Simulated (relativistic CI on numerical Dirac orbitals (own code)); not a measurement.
# One change at a time: Th XXXII

Base calculation: Dirac-Coulomb-Breit CI, KLI orbitals optimised for each configuration, model QED (radiative potential, 1s self-energy scaled to tabulated hydrogen-like ionisation energies), unscaled Slater integrals.

Configuration list (outside the closed core [Ar] 3d10): 4s2 4p6 4d10 4f13, 4s2 4p6 4d10 4f12 5s, 4s2 4p6 4d9 4f14, 4s2 4p6 4d10 4f11 5s2, 4s2 4p6 4d10 4f12 5p, 4s2 4p6 4d10 4f11 5s 5p, 4s2 4p6 4d10 4f11 5p2, 4s2 4p6 4d10 4f12 5d, 4s2 4p6 4d10 4f11 5s 5d, 4s2 4p5 4d10 4f14, 4s2 4p6 4d9 4f12 5s2, 4s2 4p6 4d10 4f12 6s, 4s 4p6 4d10 4f14, 4s2 4p6 4d9 4f13 5p, 4s2 4p6 4d8 4f14 5s, 4s2 4p6 4d10 4f12 5g. Levels of other configurations are missing.

Variants: (1) valence Slater integrals scaled by 0.9; (2) configuration mixing switched off. Shifts of the energy above 4s2 4p6 4d10 4f13 2F°_7/2, in cm⁻¹, for the lowest level and the first level of each name with at least 55 % of one term (blank where a level changes its place among those of its configuration and J or its character, or is not in the variant):

| Level | Base | Δ(1) | Δ(2) |
| --- | --- | --- | --- |
| 4s2 4p6 4d10 4f13 2F°_7/2 | 0 | 0 | 0 |
| 4s2 4p6 4d10 4f13 2F°_5/2 | 79916 | -73 | +5 |
| 4s2 4p6 4d10 4f12 5s 4H_13/2 | 1168100 | +3872 | +2514 |
| 4s2 4p6 4d10 4f12 5s 2H_11/2 | 1180255 | +2721 | +2640 |
| 4s2 4p6 4d10 4f12 5s 4F_9/2 | 1182987 | +2324 | +3641 |
| 4s2 4p6 4d10 4f12 5s 4H_9/2 | 1248932 | +3736 | +2851 |
| 4s2 4p6 4d10 4f12 5s 4H_11/2 | 1250026 | +3356 | +2269 |
| 4s2 4p6 4d10 4f12 5s 4F_7/2 | 1260593 | +2709 | +3675 |
| 4s2 4p6 4d10 4f12 5s 4F_5/2 | 1269199 | +1719 | +3889 |
| 4s2 4p6 4d10 4f12 5s 2F_7/2 | 1271169 | +1558 | +3288 |
| 4s2 4p6 4d10 4f12 5s 4P_1/2 | 1292167 | -6518 | +8365 |
| 4s2 4p6 4d10 4f12 5s 4P_5/2 | 1304989 | -1498 | +5187 |
| 4s2 4p6 4d10 4f12 5s 2I_13/2 | 1320103 | -3893 | +2766 |
| 4s2 4p6 4d10 4f12 5s 2I_11/2 | 1320559 | -3816 | +3247 |

At this charge energies of transitions that change n are usually good to better than 1 %, and those within a shell (Δn = 0) to a few per cent.

Ionisation energy from the two ground configurations alone: base 1210.4 eV; valence Slater integrals scaled by 0.9 1210.75 eV. The NIST ASD value (theoretical) is 1160 eV. The gap of more than 2 % comes from missing correlation, or from a tabulated value that is itself an estimate.

LS names give the leading component of a level, which can be under half, so a name can repeat, a term be missing and a line seem to break the LS rules.

Cost: 3 timed runs behind this took 1.9 s of wall time each, on one thread (processor not recorded).
